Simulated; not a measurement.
An input meant for CrOF₄ (charge 0, singlet).

```yaml
crystal:
  periodic: [false, false, false]
  atoms:
    - {symbol: Cr, position_ang: [-0.089050, 0.095217, -0.014784]}
    - {symbol: O, position_ang: [0.066307, -0.047873, 1.589301]}
    - {symbol: F, position_ang: [1.618134, -0.151498, -0.281068]}
    - {symbol: F, position_ang: [0.138723, 1.853075, -0.420034]}
    - {symbol: F, position_ang: [-1.622347, -0.134745, -0.418580]}
    - {symbol: F, position_ang: [-0.008075, -1.641253, -0.352424]}
basis:
  gaussian: {orbitals: ANO-RCC-VTZP}
hamiltonian: {xc: {name: BHLYP}, dispersion: d3bj}
relax: {f_tol: 0.0001, max_steps: 2}
output: {forces: true}
```

```sh
$ dft run in.yaml --threads 4 --pin off --events-out ev --progress --plain --max-ram 3916MiB
```

Output, abridged:

```
Functional definition: BHLYP
1587 factors; integrals over basis functions are off by at most 2.6e-4 eV
mean field evaluation 1: about -41482.6201 eV, gradient 1.5e2 eV
mean field evaluation 2: about -40845.3133 eV, gradient 7.1e2 eV
mean field evaluation 4: about -41478.9990 eV, gradient 1.9e2 eV
mean field evaluation 8: about -41517.1477 eV, gradient 1.2e0 eV
mean field -41517.14993692 eV, -1525.7271188469 hartree, gradient 7.8e-5 eV, S^2 0.000000; 0 other end points of the search recorded, 0 dependent functions left out
reference -41517.15018577 eV, -1525.7271279918 hartree; 34, 34 occupied and 175, 175 virtual orbitals, 1587 factors
relax step   1: F+E_penalty+E_count = -41517.30758161 eV  Δ(F+E_penalty+E_count) = +0.000e0 eV  max|allowed force component| = 8.100e0 eV/Å  Δτ_max = 0.0000 Å  (72 SCF iters, accepted)
1587 factors; integrals over basis functions are off by at most 2.8e-4 eV
mean field evaluation 16: about -41518.3312 eV, gradient 1.2e0 eV
mean field -41518.33344908 eV, -1525.7706121165 hartree, gradient 7.2e-5 eV, S^2 0.000000; 0 other end points of the search recorded, 0 dependent functions left out
reference -41518.33369840 eV, -1525.7706212787 hartree; 34, 34 occupied and 175, 175 virtual orbitals, 1587 factors
relax step   2: F+E_penalty+E_count = -41518.49200867 eV  Δ(F+E_penalty+E_count) = -1.184e0 eV  max|allowed force component| = 3.606e0 eV/Å  Δτ_max = 0.1369 Å  (58 SCF iters, accepted)
Error: geometry relaxation did not converge after 2 steps: max|allowed force component| = 3.61e0 eV/Å (threshold 1.0e-4). Raise `relax.max_steps` over both its present limit and 2, loosen `relax.f_tol`, or start from a geometry closer to equilibrium. Where this run's directory can be resumed (`checkpoint.write`), a resume goes on for up to `relax.max_steps` more
```

(1) What is wrong with this run?

## Answers

(1) The relaxation is allowed too few steps for its threshold. The SCF steps converged, but the relaxation ran out of steps.

The calculation behind this (6 atoms in its input) lasted 57 s of wall time on 4 threads of Arm Neoverse V1. The host was shared with other jobs. The program was a development build.
